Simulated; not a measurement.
`C[CH2][Ga]([SH])[Br]`, charge 0, multiplicity 1.

Give a relaxed structure at PBE0-D4/def2-TZVP. (An estimate is asked.)

Computed: 
Z-matrix (Å, degrees):
```
C
C 1 1.523
H 1 1.094 2 111.2
H 1 1.093 2 111.8 3 119.9
H 1 1.093 2 111.8 3 -119.9
Ga 2 1.961 1 114.0 3 180.0
H 2 1.094 1 111.6 3 -59.1
H 2 1.094 1 111.6 3 59.1
Br 6 2.302 2 121.3 1 179.8
S 6 2.198 2 123.5 1 -0.1
H 10 1.343 6 93.4 2 -180.0
```
Point group Cs.
This is one stationary point; other conformers may exist.

Wall-clock time of a run on this molecule: PBE0-D4/def2-TZVP vibrational analysis, 6.1 min. It ran on 4 threads of Arm Neoverse V1. Shared host; development build.
